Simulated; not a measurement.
Calculated with an electronic-structure code (gas phase, PBE0-D4/def2-TZVP geometries, no zero-point term in ΔE). CBS: MP2 limit from def2 TZ/QZ plus the TZ coupled-cluster correction, frozen cores. This one scheme is used for every species. Functionals use def2-TZVPP. B3LYP here is the variant with VWN-RPA as its local correlation; programs differ in this. Each species was taken in one conformer, which may not be the lowest.

`C=CCOC(F)(F)F` + `[OH][AlH2]` → `C=CC[O][AlH2]` + `OC(F)(F)F`  (substitution at a C–O bond)

| level | ΔE (kJ/mol) | difference from CCSD(T)/CBS |
| --- | --- | --- |
| PBE-D4 | 7.0 | -4.5 |
| r2SCAN-D4 | 9.8 | -1.7 |
| B3LYP-D4 | 7.6 | -3.9 |
| ωB97X-V | 10.5 | -1.0 |
| B2PLYP | 7.8 | -3.7 |
| PBE | 5.7 | -5.8 |
| PBE0 | 5.0 | -6.5 |
| B3LYP | 5.9 | -5.6 |
| HF/def2-TZVPP | 2.9 | -8.6 |
| SCS-MP2/def2-TZVPP | 9.2 | -2.3 |
| CCSD/def2-TZVPP | 8.7 | -2.8 |
| CCSD(T)/def2-TZVPP | 9.8 | -1.7 |
| HF/def2-QZVPP | 2.9 | -8.6 |
| MP2/def2-QZVPP | 11.2 | -0.3 |
| HF/CBS(def2) | 2.9 | -8.6 |
| CCSD/CBS(def2) | 10.4 | -1.1 |
| CCSD(T)/CBS | 11.5 | 0 |

Largest T1 diagnostic among the species: 0.013.

In def2-TZVPP, CCSD(T) changes the Hartree–Fock value by +6.9 kJ/mol (the triples alone add +1.1 kJ/mol) and MP2 changes it by +7.3 kJ/mol.

CCSD(T)/CBS has its own doubt, a few kJ/mol and more with outer-core shells, so smaller differences from it don't rank the levels.

Wall times of runs on species here (5 to 13 atoms): PBE-D4/def2-TZVPP single point (4 runs), 0.7 to 3.9 s each on 2 to 4 threads, plus one NVIDIA H100 GPU for one of the runs; PBE0-D4/def2-TZVP vibrational analysis (2 runs), 22 to 60 s each on 2 threads. They ran on AMD EPYC 7R13 or Arm Neoverse V2 (where recorded). Some hosts and some GPUs were shared, and the program was a development build.
